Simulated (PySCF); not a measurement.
These 2 structures share the formula C6H11GeNSi. The calculation used PySCF, PBE0-D3(BJ)/def2-SVP geometry optimisation, gas phase. Energies are electronic, without zero-point or thermal terms, for one conformer each. No frequencies were run at this level. Point groups hold within 0.08 Å.

**Question.** Order them by energy at this level, lowest first, and give relative energies in kcal/mol.
A. `[GeH3:1][CH2:2][SiH2:3][c:4]1[cH:5][cH:6][n:7][cH:8][cH:9]1` with Ge1–C2–Si3–C4 54°, C2–Si3–C4–C5 87°
B. `[SiH3:1][C@@H:2]([GeH3:3])[c:4]1[cH:5][cH:6][cH:7][cH:8][n:9]1` with Si1–C2–C4–C5 78°

**Answer.** A (0.0), B (1.9).

Neighbours under 2.5 kcal/mol apart ([GeH3][CH2][SiH2]c1ccncc1 and [SiH3][C@@H]([GeH3])c1ccccn1) can change places with a better method, another conformer or zero-point energy.

| SMILES | E (Eh) | E rel (kcal/mol) | dipole (D) | point group | A, B, C (MHz) |
| --- | --- | --- | --- | --- | --- |
| [GeH3][CH2][SiH2]c1ccncc1 | -2655.23167 | 0.0 | 2.20 | C1 | 1673, 514.2, 445.9 |
| [SiH3][C@@H]([GeH3])c1ccccn1 | -2655.22863 | 1.9 | 2.56 | C1 | 1555, 639.2, 501.8 |

**Question.** How do the relative energies change in single points at PBE0/pcSseg-1 (no added dispersion term) on the same geometries?

**Answer.** 
| SMILES | PBE0-D3(BJ)/def2-SVP (kcal/mol) | PBE0/pcSseg-1 (kcal/mol) | shift |
| --- | --- | --- | --- |
| [GeH3][CH2][SiH2]c1ccncc1 | 0.0 | 0.0 | 0.0 |
| [SiH3][C@@H]([GeH3])c1ccccn1 | 1.9 | 3.1 | +1.2 |

Each column counts from its own lowest isomer. The order is unchanged; the largest shift is 1.2 kcal/mol.

Wall times with 20 atoms in the input: PBE0/pcSseg-1 NMR shielding (2 runs), 65 s to 2.9 min each; PBE0-D3(BJ)/def2-SVP geometry optimisation (2 runs), 5 to 12 min each. They ran on one thread of Arm Neoverse V2 or Intel Xeon at 2.5 GHz. This isn't a like-for-like benchmark. The hosts were shared with other jobs.
